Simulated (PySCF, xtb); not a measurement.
Al(F)(Me)2(OH2) (C2H8AlFO), SMILES O.[F][Al]([CH3])[CH3] (of its parts, which are bonded in the computed structure), neutral, multiplicity 1.

GFN2-xTB (xtb) at its own geometry gives an orbital gap of 6.33 eV and a dipole moment of 5.35 D.

Geometry: B3LYP-D3(BJ)/def2-SVP. The structure was generated by enumeration; whether it is a known compound was not checked.

Problem. What does PBE/def2-TZVP in PySCF give? (The exact figures need the calculation; the answer reports its results.)

Solution. gap 4.85 eV (levels -5.99 and -1.15 eV), dipole 3.60 D.
